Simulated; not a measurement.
Program: an electronic-structure code. Geometries: PBE0-D4/def2-TZVP. ΔE: electronic, gas phase. CCSD(T)/CBS adds triple-zeta CCSD(T) − MP2 to the extrapolated MP2 energy (def2 sets, frozen cores). This one scheme is used for every species. Functionals use def2-TZVPP. B3LYP here is the variant with VWN-RPA as its local correlation; programs differ in this. Each species was taken in one conformer, which may not be the lowest.

`C[SiH](N)S` + CH₃NH₂ → `CN[SiH](C)S` + NH₃  (ligand exchange at the Si–N bond)

```json
{"level": "PBE-D4", "ΔE (kJ/mol)": "-3.1", "difference from CCSD(T)/CBS": "-0.4"}
{"level": "r2SCAN-D4", "ΔE (kJ/mol)": "-1.6", "difference from CCSD(T)/CBS": "1.1"}
{"level": "PBE0-D4", "ΔE (kJ/mol)": "-2.2", "difference from CCSD(T)/CBS": "0.5"}
{"level": "B3LYP-D4", "ΔE (kJ/mol)": "-2.7", "difference from CCSD(T)/CBS": "0.0"}
{"level": "ωB97X-V", "ΔE (kJ/mol)": "-1.1", "difference from CCSD(T)/CBS": "1.6"}
{"level": "ωB97M-V", "ΔE (kJ/mol)": "-1.6", "difference from CCSD(T)/CBS": "1.1"}
{"level": "B2PLYP", "ΔE (kJ/mol)": "0.5", "difference from CCSD(T)/CBS": "3.2"}
{"level": "PBE", "ΔE (kJ/mol)": "0.8", "difference from CCSD(T)/CBS": "3.5"}
{"level": "r2SCAN", "ΔE (kJ/mol)": "-0.2", "difference from CCSD(T)/CBS": "2.5"}
{"level": "PBE0", "ΔE (kJ/mol)": "1.4", "difference from CCSD(T)/CBS": "4.1"}
{"level": "B3LYP", "ΔE (kJ/mol)": "3.3", "difference from CCSD(T)/CBS": "6.0"}
{"level": "HF/def2-TZVPP", "ΔE (kJ/mol)": "6.5", "difference from CCSD(T)/CBS": "9.2"}
{"level": "MP2/def2-TZVPP", "ΔE (kJ/mol)": "-4.2", "difference from CCSD(T)/CBS": "-1.5"}
{"level": "SCS-MP2/def2-TZVPP", "ΔE (kJ/mol)": "-2.2", "difference from CCSD(T)/CBS": "0.5"}
{"level": "CCSD/def2-TZVPP", "ΔE (kJ/mol)": "-1.5", "difference from CCSD(T)/CBS": "1.2"}
{"level": "CCSD(T)/def2-TZVPP", "ΔE (kJ/mol)": "-3.1", "difference from CCSD(T)/CBS": "-0.4"}
{"level": "HF/def2-QZVPP", "ΔE (kJ/mol)": "6.6", "difference from CCSD(T)/CBS": "9.3"}
{"level": "MP2/def2-QZVPP", "ΔE (kJ/mol)": "-3.9", "difference from CCSD(T)/CBS": "-1.2"}
{"level": "SCS-MP2/def2-QZVPP", "ΔE (kJ/mol)": "-1.8", "difference from CCSD(T)/CBS": "0.9"}
{"level": "HF/CBS(def2)", "ΔE (kJ/mol)": "6.6", "difference from CCSD(T)/CBS": "9.3"}
{"level": "MP2/CBS(def2)", "ΔE (kJ/mol)": "-3.7", "difference from CCSD(T)/CBS": "-1.0"}
{"level": "CCSD/CBS(def2)", "ΔE (kJ/mol)": "-1.1", "difference from CCSD(T)/CBS": "1.6"}
{"level": "CCSD(T)/CBS", "ΔE (kJ/mol)": "-2.7", "difference from CCSD(T)/CBS": "0"}
```

Largest T1 diagnostic among the species: 0.010.

In def2-TZVPP, CCSD(T) changes the Hartree–Fock value by −9.6 kJ/mol (the triples alone add −1.6 kJ/mol) and MP2 changes it by −10.6 kJ/mol. The D4 term adds −6.0 kJ/mol with B3LYP and −3.6 kJ/mol with PBE0; it sums over pairs of atoms, weighted by their polarisabilities, and B3LYP, whose exchange is more repulsive, gets the larger term.

CCSD(T)/CBS has its own doubt, a few kJ/mol and more with outer-core shells, so smaller differences from it don't rank the levels.

Wall times of runs on species here (4 to 14 atoms): PBE-D4/def2-TZVPP single point (4 runs), 1.1 to 3.5 s each on 2 to 4 threads; B3LYP-D4/def2-TZVPP single point (4 runs), 0.83 to 7 s each on 2 to 4 threads; B97M-V/def2-TZVPP single point (3 runs), 1.2 to 13 s each on 2 to 4 threads; CCSD(T)/def2-QZVPP single point, 10 s on 2 threads; MP2/def2-QZVPP single point (3 runs), 4.9 to 37 s each on 2 to 4 threads; CCSD(T)/def2-TZVPP single point (4 runs), 1.6 s to 14 min each on 2 to 4 threads. They ran on various AMD EPYC and Arm Neoverse processors (where recorded). Some hosts were shared with other jobs. The program was a development build.
